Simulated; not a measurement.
Program: an electronic-structure code. Geometries: PBE0-D4/def2-TZVP. ΔE: electronic, gas phase. CCSD(T)/CBS is the MP2 limit (def2-TZVPP, def2-QZVPP) plus CCSD(T) − MP2 in def2-TZVPP, frozen cores. This one scheme is used for every species. DFT in def2-TZVPP. B3LYP here is the variant with VWN-RPA as its local correlation; programs differ in this. HSE06 is defined as in plane-wave codes. def2 core potentials past Kr. For Br, Sn outer-core shells are correlated without core-valence functions, which leaves a few kJ/mol of doubt a bond. Scalar relativity is left out up to krypton.

Consider the formal exchange of groups at the Sn–Br bond: `[CH3][Sn]([F])([F])[Br]` + CH₄ → `[CH3][Sn]([CH3])([F])[F]` + HBr.

| level | ΔE (kcal/mol) | difference from CCSD(T)/CBS |
| --- | --- | --- |
| LDA (SPW92) | 24.6 | -1.8 |
| PBE-D4 | 26.6 | 0.2 |
| revPBE-D4 | 26.5 | 0.1 |
| BLYP-D4 | 27.2 | 0.8 |
| r2SCAN-D4 | 28.0 | 1.6 |
| B97M-V | 28.7 | 2.3 |
| PBE0-D4 | 27.0 | 0.6 |
| B3LYP-D4 | 27.6 | 1.2 |
| r2SCANh-D4 | 28.0 | 1.6 |
| r2SCAN0-D4 | 27.9 | 1.5 |
| HSE06-D4 | 27.1 | 0.7 |
| BHLYP-D4 | 28.8 | 2.4 |
| CAM-B3LYP-D4 | 26.6 | 0.2 |
| ωB97X-V | 26.6 | 0.2 |
| ωB97M-V | 26.5 | 0.1 |
| B2PLYP | 27.0 | 0.6 |
| PBE-QIDH | 26.8 | 0.4 |
| PBE | 26.5 | 0.1 |
| revPBE | 26.9 | 0.5 |
| BLYP | 27.2 | 0.8 |
| PBE0 | 26.9 | 0.5 |
| B3LYP | 27.4 | 1.0 |
| r2SCANh | 28.0 | 1.6 |
| r2SCAN0 | 27.9 | 1.5 |
| BHLYP | 28.2 | 1.8 |
| LC-ωPBE | 25.6 | -0.8 |
| RPA@PBE/def2-TZVPP | 23.5 | -2.9 |
| HF/def2-SVP | 29.2 | 2.8 |
| MP2/def2-SVP | 28.2 | 1.8 |
| CCSD/def2-SVP | 27.1 | 0.7 |
| CCSD(T)/def2-SVP | 27.0 | 0.6 |
| HF/def2-TZVPP | 30.3 | 3.9 |
| MP2/def2-TZVPP | 25.5 | -0.9 |
| SCS-MP2/def2-TZVPP | 25.7 | -0.7 |
| CCSD/def2-TZVPP | 24.9 | -1.5 |
| CCSD(T)/def2-TZVPP | 24.7 | -1.7 |
| HF/def2-QZVPP | 30.5 | 4.1 |
| MP2/def2-QZVPP | 26.6 | 0.2 |
| SCS-MP2/def2-QZVPP | 26.7 | 0.3 |
| HF/CBS(def2) | 30.6 | 4.2 |
| CCSD(T)/CBS | 26.4 | 0 |

Largest T1 diagnostic among the species: 0.013.

Leaving LDA and LC-ωPBE aside and taking each functional with its dispersion term where it has one, the values spread over 2.3 kcal/mol, from ωB97M-V to BHLYP-D4. LDA lies −2.0 kcal/mol from PBE without D4. In def2-TZVPP, CCSD(T) changes the Hartree–Fock value by −5.5 kcal/mol (the triples alone add −0.2 kcal/mol) and MP2 changes it by −4.8 kcal/mol. From BLYP to BHLYP (50 % exact exchange), in def2-TZVPP and without D4, ΔE moves by +1.1 kcal/mol.

CCSD(T)/CBS has its own doubt, a few kJ/mol and more with outer-core shells, so smaller differences from it don't rank the levels.

Wall times of runs on species here (2 to 11 atoms): LC-wPBE/def2-TZVPP single point, 0.55 s on 2 threads; PBE0-D4/def2-TZVPP single point (4 runs), 0.25 to 3.4 s each on 2 to 4 threads; r2SCAN0-D4/def2-TZVPP single point (4 runs), 0.5 to 6 s each on 2 to 4 threads; wB97X-V/def2-TZVPP single point (4 runs), 0.75 to 9 s each on 2 to 4 threads; CCSD(T)/def2-QZVPP single point (2 runs), 4.8 to 6.5 s each on 2 threads; CCSD(T)/def2-TZVPP single point (4 runs), 0.55 s to 5.5 min each on 2 to 4 threads. They ran on AMD EPYC 7R13 or Arm Neoverse V2 (where recorded). Some hosts were shared, and the program was a development build.
